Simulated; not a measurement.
The numbers below are computed, except where a source is named.
Ionisation ladder of promethium, from Pm44+ to Pm60+. Each ion is in the ground configuration listed by NIST, and IE = E(next ion) - E(this ion), with E = 0 for the bare nucleus. Code: a radial shooting solver on a logarithmic mesh with Libxc functionals. Model: scalar-relativistic Kohn-Sham, LDA (Slater exchange, VWN5 correlation), spin-polarised, spherical densities, finite nucleus; open shells are filled with parallel spins first (spin-orbit coupling, left out, can overturn this in heavy ions); Fermi nuclear charge, rms radius 4.962 fm.

Pm44+: configuration [Ne] 3s2 3p5; E (hartree) -8271.8937; IE, Delta-SCF (eV) 3659.3; -e(HOMO) (eV) 3613.5; HOMO 3p down; <r> HOMO (bohr) 0.233; IE, NIST (eV) 3613; kind theory; error (eV) +46.3
Pm45+: configuration [Ne] 3s2 3p4; E (hartree) -8137.4162; IE, Delta-SCF (eV) 3753.0; -e(HOMO) (eV) 3707.9; HOMO 3p down; <r> HOMO (bohr) 0.232; IE, NIST (eV) 3718; kind theory; error (eV) +35.0
Pm46+: configuration [Ne] 3s2 3p3; E (hartree) -7999.4949; IE, Delta-SCF (eV) 3874.5; -e(HOMO) (eV) 3827.0; HOMO 3p up; <r> HOMO (bohr) 0.230; IE, NIST (eV) 3816; kind theory; error (eV) +58.5
Pm47+: configuration [Ne] 3s2 3p2; E (hartree) -7857.1080; IE, Delta-SCF (eV) 3972.1; -e(HOMO) (eV) 3924.7; HOMO 3p up; <r> HOMO (bohr) 0.229; IE, NIST (eV) 4056; kind theory; error (eV) -83.9
Pm48+: configuration [Ne] 3s2 3p1; E (hartree) -7711.1371; IE, Delta-SCF (eV) 4068.4; -e(HOMO) (eV) 4021.8; HOMO 3p up; <r> HOMO (bohr) 0.228; IE, NIST (eV) 4166; kind theory; error (eV) -97.6
Pm49+: configuration [Ne] 3s2; E (hartree) -7561.6267; IE, Delta-SCF (eV) 4382.6; -e(HOMO) (eV) 4341.2; HOMO 3s; <r> HOMO (bohr) 0.234; IE, NIST (eV) 4371; kind theory; error (eV) +11.6
Pm50+: configuration [Ne] 3s1; E (hartree) -7400.5690; IE, Delta-SCF (eV) 4485.9; -e(HOMO) (eV) 4444.6; HOMO 3s up; <r> HOMO (bohr) 0.232; IE, NIST (eV) 4476; kind theory; error (eV) +9.9
Pm51+: configuration [Ne]; E (hartree) -7235.7163; IE, Delta-SCF (eV) 10298.1; -e(HOMO) (eV) 10170.4; HOMO 2p; <r> HOMO (bohr) 0.0852; IE, NIST (eV) 10115; kind theory; error (eV) +183.1
Pm52+: configuration [He] 2s2 2p5; E (hartree) -6857.2686; IE, Delta-SCF (eV) 10559.9; -e(HOMO) (eV) 10433.0; HOMO 2p down; <r> HOMO (bohr) 0.0846; IE, NIST (eV) 10378; kind theory; error (eV) +181.9
Pm53+: configuration [He] 2s2 2p4; E (hartree) -6469.1989; IE, Delta-SCF (eV) 10817.2; -e(HOMO) (eV) 10693.2; HOMO 2p down; <r> HOMO (bohr) 0.0841; IE, NIST (eV) 10671; kind theory; error (eV) +146.2
Pm54+: configuration [He] 2s2 2p3; E (hartree) -6071.6739; IE, Delta-SCF (eV) 11166.5; -e(HOMO) (eV) 11033.4; HOMO 2p up; <r> HOMO (bohr) 0.0833; IE, NIST (eV) 10942; kind theory; error (eV) +224.5
Pm55+: configuration [He] 2s2 2p2; E (hartree) -5661.3126; IE, Delta-SCF (eV) 11437.6; -e(HOMO) (eV) 11305.3; HOMO 2p up; <r> HOMO (bohr) 0.0827; IE, NIST (eV) 11819; kind theory; error (eV) -381.4
Pm56+: configuration [He] 2s2 2p1; E (hartree) -5240.9886; IE, Delta-SCF (eV) 11703.8; -e(HOMO) (eV) 11574.6; HOMO 2p up; <r> HOMO (bohr) 0.0822; IE, NIST (eV) 12136; kind theory; error (eV) -432.2
Pm57+: configuration [He] 2s2; E (hartree) -4810.8803; IE, Delta-SCF (eV) 12546.3; -e(HOMO) (eV) 12447.6; HOMO 2s; <r> HOMO (bohr) 0.0941; IE, NIST (eV) 12532; kind theory; error (eV) +14.3
Pm58+: configuration [He] 2s1; E (hartree) -4349.8114; IE, Delta-SCF (eV) 12807.4; -e(HOMO) (eV) 12708.1; HOMO 2s up; <r> HOMO (bohr) 0.0936; IE, NIST (eV) 12797.3; kind theory; error (eV) +10.2
Pm59+: configuration [He]; E (hartree) -3879.1471; IE, Delta-SCF (eV) 52221; -e(HOMO) (eV) 51823; HOMO 1s; <r> HOMO (bohr) 0.0231; IE, NIST (eV) 52144.3; kind theory; error (eV) +76.7
Pm60+: configuration 1s1; E (hartree) -1960.0608; IE, Delta-SCF (eV) 53336; -e(HOMO) (eV) 52936; HOMO 1s up; <r> HOMO (bohr) 0.0229; IE, NIST (eV) 53346.3; kind theory; error (eV) -10.3

Reference values: NIST Atomic Spectra Database (exp. = measured, semi-emp. = semi-empirical, theory = theoretical value adopted there). The ionisation energy per charge of the ion left behind rises most, in proportion, at Pm59+ ([He]), from 217.08 to 870.35 eV. Open shells are spherical and high-spin; term and fine-structure splittings are not resolved. Spin-orbit splitting is averaged out at the scalar-relativistic level.

Timing: 17 timed runs behind this needed 0.04 to 0.14 s of wall time each (median 0.09 s), on one thread (processor not recorded).
